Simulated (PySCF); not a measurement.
Compound: C₇H₁₆Si₂.
Numbering: `[CH2:1]1[CH2:2][CH2:3][CH:4]([SiH:5]2[CH2:6][SiH2:7][CH2:8]2)[CH2:9]1` (hydrogens: H10, H11 on C1; H12, H13 on C2; H14, H15 on C3; H16 on C4; H17 on Si5; H18, H19 on C6; H20, H21 on Si7; H22, H23 on C8; H24, H25 on C9)

Geometry (PBE0-D3(BJ)/def2-SVP, Å), atoms numbered from 1 in this order:
```
atom  x, y, z in Å
C1    -2.2093   -0.7504    1.3145
C2    -2.6980    0.6528    0.8903
C3    -1.5944    1.2295   -0.0182
C4    -0.7828    0.0126   -0.4826
Si5    0.9237    0.4175   -1.1721
C6     2.0915    1.1264    0.1611
Si7    2.9951   -0.5491    0.1442
C8     2.0224   -1.1282   -1.3861
C9    -0.7809   -0.8749    0.7683
H10   -2.8450   -1.5274    0.8616
H11   -2.2534   -0.9053    2.4031
H12   -2.8857    1.3058    1.7561
H13   -3.6512    0.5815    0.3446
H14   -1.9937    1.8212   -0.8559
H15   -0.9442    1.9061    0.5640
H16   -1.3456   -0.5092   -1.2807
H17    0.8022    1.2661   -2.4025
H18    2.7167    1.9572   -0.2026
H19    1.6321    1.4359    1.1120
H20    4.4790   -0.4681   -0.0414
H21    2.7099   -1.3693    1.3632
H22    2.6312   -1.1119   -2.3041
H23    1.5200   -2.1048   -1.3241
H24   -0.0603   -0.4805    1.5072
H25   -0.4885   -1.9163    0.5641
```

Level: PBE0/pcSseg-1 in PySCF, non-relativistic, on one gas-phase PBE0-D3(BJ)/def2-SVP geometry that isn't relaxed in the solvent. The solvent is an IEF-PCM continuum (cavity from Bondi-type radii × 1.2). Only the electrostatic response of the medium enters.

```
run  E − E(gas) (kcal/mol)  HOMO (eV)  HOMO–LUMO gap (eV)  dipole (D)
gas                   0.00      -7.41                7.86        0.75
  P                  -0.86      -7.34                7.84        0.86
  Q                  -1.16      -7.32                7.83        0.89
```

The runs were made in acetone and chloroform. Which run belongs to which solvent?

P = chloroform, Q = acetone. The dielectric constants are 4.711 (chloroform), 20.49 (acetone), and the energy falls further as ε rises. In this model the ground state sees the solvent through ε alone.

How constant is the ratio of the lowering to (ε − 1)/(2ε + 1)?

```json
{"solvent": "chloroform", "(ε − 1)/(2ε + 1)": "0.356", "E − E(gas) (kcal/mol)": "-0.86", "ratio (kcal/mol)": "-2.4", "polarisation term (kcal/mol)": "-0.90"}
{"solvent": "acetone", "(ε − 1)/(2ε + 1)": "0.464", "E − E(gas) (kcal/mol)": "-1.16", "ratio (kcal/mol)": "-2.5", "polarisation term (kcal/mol)": "-1.23"}
```

The ratio changes by +3.3 % in size from chloroform to acetone. The polarisation term is half the interaction of the solute with the induced surface charges.

Time and hardware: 3 timed runs behind this (PBE0/pcSseg-1 NMR shielding; inputs of 25 atoms) took 77 to 82 s of wall time each, on one thread of Arm Neoverse V1. The hosts were shared with other jobs, which can slow a run.
